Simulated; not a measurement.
The berkelium ion Bk8+, configuration [Hg] 5f6 6p3. All-electron calculation, scalar-relativistic Kohn-Sham, LDA (Slater exchange, Perdew-Wang correlation), spin-polarised, spherical densities, finite nucleus; open shells are filled with parallel spins first (spin-orbit coupling, left out, can overturn this in heavy ions); Fermi nuclear charge, rms radius 5.82 fm (estimated from 0.836 A^(1/3) + 0.57 fm). Program: a radial shooting solver on a logarithmic mesh with Libxc functionals.

Local quantities along the radius. ELF = 1/(1 + alpha^2) is the electron localisation function; alpha = (tau - tau_W)/tau_unif compares the Pauli kinetic energy density with that of the uniform gas (summed over spins); r v_xc is r times the local exchange-correlation potential of spin up (hartree bohr); s = |grad rho|/(2 (3 pi^2)^(1/3) rho^(4/3)) is the reduced gradient. tau is taken from the large components.

r (bohr)     ELF    alpha    r v_xc       s
0.0005973  1.000  0.01615  -0.08836   1.228
0.0007966  1.000  0.01814   -0.1102   1.054
0.001063   1.000  0.02093   -0.1367  0.9177
0.001417   0.999  0.02500   -0.1685  0.8152
0.00189    0.999  0.03117   -0.2060  0.7419
0.002521   0.998  0.04106   -0.2492  0.6948
0.003362   0.997  0.05796   -0.2972  0.6720
0.004485   0.992  0.08929   -0.3482  0.6725
0.005981   0.977   0.1528   -0.3985  0.6953
0.007978   0.921   0.2930   -0.4437  0.7335
0.01064    0.731   0.6073   -0.4809  0.7555
0.01419    0.432    1.147   -0.5164  0.6758
0.01893    0.341    1.389   -0.5734  0.4476
0.02525    0.525   0.9521   -0.6723  0.2884
0.03367    0.726   0.6136   -0.7889  0.3229
0.04491    0.696   0.6611   -0.8710  0.4382
0.06038    0.414    1.191   -0.9106  0.4428
0.08053    0.415    1.187    -1.008  0.2270
0.1074     0.681   0.6849    -1.171  0.2578
0.1433     0.579   0.8533    -1.220  0.4344
0.1911     0.318    1.465    -1.231  0.2755
0.2548     0.641   0.7477    -1.425  0.1907
0.3399     0.659   0.7197    -1.461  0.4391
0.4533     0.311    1.487    -1.306  0.4903
0.6046     0.558   0.8909    -1.385  0.2788
0.8064     0.606   0.8061    -1.438  0.4625
1.076      0.474    1.053    -1.366  0.6018
1.435      0.548   0.9080    -1.236  0.8437
1.913      0.429    1.154   -0.9284   1.773
2.552      0.073    3.573   -0.5103   5.133
3.404      0.001    30.58   -0.1864   22.12

On this mesh the ELF has minima near r = 0.019, 0.070, 0.19, 0.45, 1.1 bohr, which separate the shells, and maxima near 0.039 (0.75), 0.12 (0.69), 0.29 (0.71), 0.70 (0.65), 1.4 (0.55).

Run time: the calculation behind this took 0.27 s of wall time on one thread (processor not recorded).
